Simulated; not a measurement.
The actinium ion Ac2+, 87 electrons, occupied as [Rn] 7s1. Method: Dirac Kohn-Sham, PBEsol, spin-unpolarised, spherical densities, finite nucleus; Fermi nuclear charge, rms radius 5.6697 fm; computed with a radial shooting solver on a logarithmic mesh with Libxc functionals.

Spin-orbit splittings of the eigenvalues, e(l+1/2) - e(l-1/2), with zeta = 2 splitting/(2l+1) and mean radii in bohr:

shell  occ.  splitting (eV)  zeta (eV)  <r> j=l-1/2  <r> j=l+1/2
2p        6            3248       2165      0.04833      0.05815
3p        6           741.5      494.3       0.1455       0.1633
3d       10           153.1      61.22       0.1411       0.1463
4p        6           190.0      126.7       0.3366       0.3725
4d       10           35.24      14.10       0.3710       0.3820
4f       14           8.877      2.536       0.3761       0.3817
5p        6           42.74      28.49       0.7478       0.8280
5d       10           6.187      2.475       0.9448       0.9744
6p        6           6.942      4.628        1.789        2.007

The run behind this needed 0.14 s of wall time on one thread (processor not recorded).
